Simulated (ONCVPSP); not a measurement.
## Cutoff test, Pa, ONCV

* Element: protactinium
* Generator: ONCVPSP 4.0.1
* Type: optimised norm-conserving Vanderbilt (ONCV)
* Functional: PW91
* Relativity: non-relativistic
* Frozen core: [Rn]
* Valence charge: 5
* Reference configuration: 5f2 6d1 7s2
* Partial waves: 7s: rc 4.00 bohr, ncon 5, nbas 10, qcut 1.5 1/bohr, 3 projectors, debl 1.9 Ha; p scattering state at 0.27 Ha: rc 4.20 bohr, ncon 4, nbas 8, qcut 2 1/bohr, 2 projectors, debl 2.4 Ha; 6d: rc 2.18 bohr, ncon 3, nbas 7, qcut 3.8 1/bohr, 2 projectors, debl 1.3 Ha; 5f: rc 1.45 bohr, ncon 4, nbas 8, qcut 9.9 1/bohr, 2 projectors, debl 1.6 Ha
* Local potential: polynomial inside 1.05 bohr (lpopt 3, dvloc0 0 Ha)
* Core correction: none

In the p channel the program set the typed energies aside and used 0.050, 2.450 Ha.

Q: For each optimised wave give the share of its norm inside rc, the residual kinetic energy above qcut (Ha) and the cutoffs (Ha) for errors of 10, 1, 0.1 and 0.01 mHa per electron.

A:

```tsv
wave	norm inside rc	residual KE	10 mHa	1 mHa	0.1 mHa	0.01 mHa
7s	0.351	1.0e-03	0.6	1.1	3.8	13.1
s projector 2	0.222	3.9e-01	6.5	19.5	22.8	25.4
s projector 3	0.149	8.9e-01	9.4	25.9	29.6	32.3
p projector 1	0.102	9.9e-06	0.3	1.0	1.5	2.0
p projector 2	0.189	2.4e-01	9.0	14.7	17.3	22.8
6d	0.263	1.7e-04	3.3	4.6	10.1	38.2
d projector 2	0.238	7.9e-04	4.6	6.0	47.4	81.1
5f	0.633	1.3e-04	36.8	43.4	50.0	124.1
f projector 2	0.149	1.6e-04	36.4	43.9	50.5	93.2
```

The occupied waves need 43 Ha and 50 Ha for 1 and 0.1 mHa. Note: ghosts flagged at negative energy: s at -237.8 eV, p at -174.7 eV (a further GHOST(-) flag falls on a real empty level of the atom); GHOST(+) flagged for s at 11.3 eV, d at 38.5 eV. A true bound ghost makes a file unfit for plane-wave use. 1 of 4 tests not solved or not reliable.

Timing: the ONCVPSP run behind this needed 12 s on one thread (processor not recorded).
